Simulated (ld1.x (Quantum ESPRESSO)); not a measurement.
## Ac (Z = 89) TM: all-electron and pseudo phase curves

* Element: actinium (Ac)
* Generator: ld1.x (Quantum ESPRESSO) 7.5
* Type: norm-conserving Troullier–Martins (Kleinman–Bylander form)
* Functional: PBEsol
* Relativity: scalar-relativistic
* Frozen core: [Rn]
* Valence charge: 3
* Reference configuration: 5f0 6d1 7s1.75 7p0.25
* Partial waves: 7s (bound): rc 3.40 bohr; 7p (bound): rc 4.05 bohr; 6d (bound): rc 3.55 bohr; 5f (bound, empty): rc 1.85 bohr
* Local potential: all-electron potential smoothed inside 3.15 bohr (lloc = -1)
* Core correction: a·sin(br)/r model core inside 1.60 bohr

The phase is arctan(r·u′/u) with u = r·R(r), unwrapped; energies in Ry, scanned from -2 to 5 Ry. A pole is an energy at which the radial function vanishes at the test radius. The pseudo phase is shifted by a multiple of π to meet the all-electron one at the reference energy, and phase errors are pseudo minus all-electron; the curves can meet again beyond the range given. Levels narrower than the energy grid can be missing from the lists of poles. Where the grid stepped over a known ghost or core level, its pole and its step of π were put in at the level’s energy.

Task: For each channel, where are the poles, and over which energies does the pseudopotential scatter like the atom?

Result:

```
channel  radius (bohr)  reference energy (Ry)  poles, all-electron      poles, pseudo  unbroken range about the reference energy with phases within 0.05 rad  phase error 1 Ry above the reference energy (rad)
      s           4.39                  -0.31           0.36, 3.68  -1.70, 0.34, 2.43                                                            -1.7 to 1.0                                             -0.019
      p           4.39                  -0.10    -1.48, 1.17, 4.80  -0.33, 1.18, 3.68                                                            -0.3 to 0.1                                             +0.010
      d           4.39                  -0.19           0.07, 2.55         0.07, 2.46                                                              below 1.0                                             -0.013
      f           4.39                  -0.02     0.03, 1.78, 4.73         0.03, 1.90                                                              below 0.6                                             +0.087
```

Note: ghost states, extra bound levels that the all-electron valence spectrum of the same l lacks: s at -23.1 eV, p at -4.6 eV. A true bound ghost makes a file unfit for plane-wave use.

Phases in the f channel:

```csv
E (Ry),all-electron,pseudo
-2.00,1.417,1.418
-1.76,1.409,1.409
-1.52,1.398,1.398
-1.28,1.384,1.384
-1.04,1.367,1.367
-0.80,1.343,1.344
-0.56,1.308,1.308
-0.32,1.240,1.241
-0.08,0.730,0.733
0.16,-1.821,-1.817
0.40,-2.036,-2.024
0.64,-2.522,-2.459
0.88,-3.816,-3.685
1.12,-4.391,-4.339
1.36,-4.573,-4.542
1.60,-4.665,-4.639
1.84,-4.727,-4.700
2.08,-4.781,-4.748
2.32,-4.841,-4.794
2.56,-4.930,-4.846
2.80,-5.121,-4.922
3.04,-5.925,-5.068
3.28,-7.294,-5.533
3.52,-7.600,-6.958
3.76,-7.707,-7.495
4.00,-7.764,-7.651
4.24,-7.801,-7.724
4.48,-7.829,-7.768
4.72,-7.853,-7.799
4.96,-7.875,-7.822
```

The calculation behind this took 4 s (wall time) on one thread (processor not recorded).
